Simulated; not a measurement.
All-electron atom: Sg3+ in [Rn] 5f13 6d2 7p2 (not the ground configuration). Method: scalar-relativistic Kohn-Sham, r2SCAN, spin-polarised, spherical densities, finite nucleus; open shells are filled with parallel spins first (spin-orbit coupling, left out, can overturn this in heavy ions); meta-GGA in the generalised Kohn-Sham scheme; Fermi nuclear charge, rms radius 5.97 fm (estimated from 0.836 A^(1/3) + 0.57 fm); computed with a radial shooting solver on a logarithmic mesh with Libxc functionals.

Normalised radial functions P(r) = r R(r), r in bohr:

```
   r/bohr * 6s down, o 5f up, + 6d up (the largest magnitude, 1.18, reaches the edge; | marks zero, & curves that meet)
 0.000558                             & *
0.0007623                             & *
 0.001041                             &  *
 0.001423                             &  *
 0.001959                             &   *
 0.002677                             &   *
 0.003657                             &   *
 0.005036                             &   *
  0.00688                             &  *
 0.009399                             &*
  0.01284                            *&
  0.01768                          *  o+
  0.02416                        *    o+
    0.033                        *    o +
  0.04509                           * |o +
  0.06209                             |  o*+
  0.08482                             |   + o *
   0.1159                             |+ *       o
   0.1583                      *   +  |              o
    0.218                   *   +     |             o
   0.2978                          +  |  * o
   0.4069                  o          |     +        *
   0.5603     o                       |   *    +
   0.7655  o       *                  |+
    1.046  *      o        +          |
    1.429          + *     o          |
    1.968            +          * o   |
    2.688                   +        &|
    3.672                         +   &
    5.017                            +&
    6.909                             &
    9.438                             &
```

6s down: eigenvalue -132.11 eV, 5 radial nodes at r = 0.0116, 0.0497, 0.129, 0.280, 0.590 bohr, <r> = 1.07 bohr, 90 % of the charge inside 1.51 bohr. 5f up: eigenvalue -73.247 eV, 1 radial node at r = 0.332 bohr, <r> = 0.841 bohr, 90 % of the charge inside 1.29 bohr. 6d up: eigenvalue -37.502 eV, 3 radial nodes at r = 0.128, 0.329, 0.793 bohr, <r> = 1.83 bohr, 90 % of the charge inside 2.70 bohr.

Time and hardware: the run behind this took 0.49 s of wall time on one thread (processor not recorded).
